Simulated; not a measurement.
`BC[SiH2]CC` and `CC[SiH2][TeH]` differ in one atom or group.

PBE0-D4/def2-TZVP geometries, multiplicity 1. Each molecule was computed in one conformer, which needn't be the lowest.

Elements past krypton have def2 core potentials.

```json
{"property": "HOMO–LUMO gap (B3LYP/def2-TZVPP) / eV", "`BC[SiH2]CC`": "6.80"}
{"property": "HOMO energy (ωB97M-V/def2-TZVPP) / eV", "`BC[SiH2]CC`": "-10.68"}
{"property": "LUMO energy (PBE0/def2-TZVPP) / eV", "`BC[SiH2]CC`": "-1.23"}
{"property": "LUMO energy (B3LYP/def2-TZVPP) / eV", "`BC[SiH2]CC`": "-1.44"}
{"property": "size of the dipole moment (ωB97M-V/def2-TZVPP) / D", "`BC[SiH2]CC`": "0.92"}
{"property": "HOMO–LUMO gap (PBE0/def2-TZVPP) / eV", "`BC[SiH2]CC`": "7.21"}
```

(1) Give the same properties after the change, and the shifts. (Estimate.)

Answers

(1) The calculation gave: 
```csv
property,`CC[SiH2][TeH]`,shift
HOMO–LUMO gap (B3LYP/def2-TZVPP) / eV,5.48,-1.32
HOMO energy (ωB97M-V/def2-TZVPP) / eV,-8.47,2.21
LUMO energy (PBE0/def2-TZVPP) / eV,-0.46,0.77
LUMO energy (B3LYP/def2-TZVPP) / eV,-0.69,0.75
size of the dipole moment (ωB97M-V/def2-TZVPP) / D,1.53,0.61
HOMO–LUMO gap (PBE0/def2-TZVPP) / eV,5.94,-1.27
```

With PBE0 the HOMO rises by 2.05 eV and the LUMO rises by 0.77 eV, so the gap narrows by about 1.28 eV. PBE moves the HOMO by 1.81 eV and ωB97M-V by 2.21 eV. Dipoles are sizes alone; their direction can turn.

B3LYP here is the variant with VWN-RPA as its local correlation; programs differ in this.

Spin–orbit coupling is left out; it splits and shifts lone-pair levels of the heavy atoms by tenths of an eV.

Positive LUMOs are unbound, so they and the gaps depend on the basis.

Wall times of runs on species here (12 to 16 atoms): PBE0-D4/def2-TZVPP single point (2 runs), 1.9 to 4.9 s each; wB97M-V/def2-TZVPP single point (2 runs), 6.5 to 19 s each; PBE0-D4/def2-TZVP relaxation (2 runs), 17 to 67 s each. They ran on 4 threads of Arm Neoverse V1 or Intel Xeon Platinum 8559C. The hosts were shared with other jobs. The program was a development build.
